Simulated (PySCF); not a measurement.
Isomers of C10H12S, from PySCF 2.14.0, PBE0-D3(BJ)/def2-SVP geometry optimisation, gas phase. One conformer each, no zero-point energy, no frequencies.

Question: Which is lower in electronic energy at this level?
A. `[CH2:1]=[C:2]([CH3:3])[c:4]1[cH:5][cH:6][c:7]([S:8][CH3:9])[cH:10][cH:11]1` with C1–C2–C4–C5 -23°, C6–C7–S8–C9 2°: A = 2902, B = 452.3, C = 396.5 MHz, dipole 1.02 D
B. `[CH2:1]=[CH:2][CH2:3][c:4]1[cH:5][cH:6][c:7]([S:8][CH3:9])[cH:10][cH:11]1` with C1–C2–C3–C4 -120°, C2–C3–C4–C5 -131°, C6–C7–S8–C9 180°: A = 2697, B = 423.8, C = 374.7 MHz, dipole 1.18 D

Answer: A. That is `c1c(C(=C)C)ccc(c1)SC`, 4.9 kcal/mol below the other.

| SMILES | mapped SMILES | E (Eh) | relative (kcal/mol) | relative (kJ/mol) | dipole (D) |
| --- | --- | --- | --- | --- | --- |
| C=C(C)c1ccc(SC)cc1 | [CH2:1]=[C:2]([CH3:3])[c:4]1[cH:5][cH:6][c:7]([S:8][CH3:9])[cH:10][cH:11]1 | -785.47993 | 0.0 | 0.0 | 1.02 |
| C=CCc1ccc(SC)cc1 | [CH2:1]=[CH:2][CH2:3][c:4]1[cH:5][cH:6][c:7]([S:8][CH3:9])[cH:10][cH:11]1 | -785.47220 | 4.9 | 20.3 | 1.18 |

Of two timed runs behind this (PBE0-D3(BJ)/def2-SVP geometry optimisation; inputs of 23 atoms), the shorter took 3.4 min of wall time and the longer 5.8 min, on one thread of AMD EPYC 9R45 (where recorded). Some hosts were shared, so the times are rough.
